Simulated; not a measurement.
Gas-phase electronic energies from the program, PBE0-D4/def2-TZVP geometries. CBS: MP2 limit from def2 TZ/QZ plus the TZ coupled-cluster correction, frozen cores. This one scheme is used for every species. Functionals use def2-TZVPP. B3LYP here is the variant with VWN-RPA as its local correlation; programs differ in this. Each species was taken in one conformer, which may not be the lowest.

Reaction (ligand exchange at a B–C bond): `BC1(C)CC1` + `C[SiH2]N` → `BN[SiH2]C` + `CC1CC1`

(1) Is it downhill or uphill in electronic energy at CCSD(T)/CBS, and by how much? (An estimate is asked.)

(2) What do these levels give: r2SCAN-D4, PBE0-D4, ωB97X-V, B2PLYP, r2SCAN, B3LYP, HF/def2-TZVPP, SCS-MP2/def2-TZVPP, CCSD(T)/def2-TZVPP, SCS-MP2/def2-QZVPP, HF/CBS(def2), MP2/CBS(def2)? (Best estimate.)

Largest T1 diagnostic among the species: 0.012.

Results:

(1) The program gave: Downhill: ΔE = -27.8 kcal/mol.

(2) The program gave: r2SCAN-D4 -28.0, PBE0-D4 -28.2, ωB97X-V -28.4, B2PLYP -29.1, r2SCAN -28.1, B3LYP -29.6, HF/def2-TZVPP -30.0, SCS-MP2/def2-TZVPP -28.4, CCSD(T)/def2-TZVPP -28.6, SCS-MP2/def2-QZVPP -28.0, HF/CBS(def2) -29.9, MP2/CBS(def2) -27.0 kcal/mol.

In def2-TZVPP, CCSD(T) changes the Hartree–Fock value by +1.4 kcal/mol (the triples alone add +0.3 kcal/mol) and MP2 changes it by +2.2 kcal/mol.

Wall-clock times of runs on species here (10 to 14 atoms): PBE0-D4/def2-TZVPP single point (4 runs), 2.5 to 5 s each on 2 to 4 threads; PBE0-D4/def2-TZVP vibrational analysis (3 runs), 96 s to 3.8 min each on 2 threads. The processor was Arm Neoverse V1 (where recorded). Some hosts were shared with other jobs. The program was a development build.
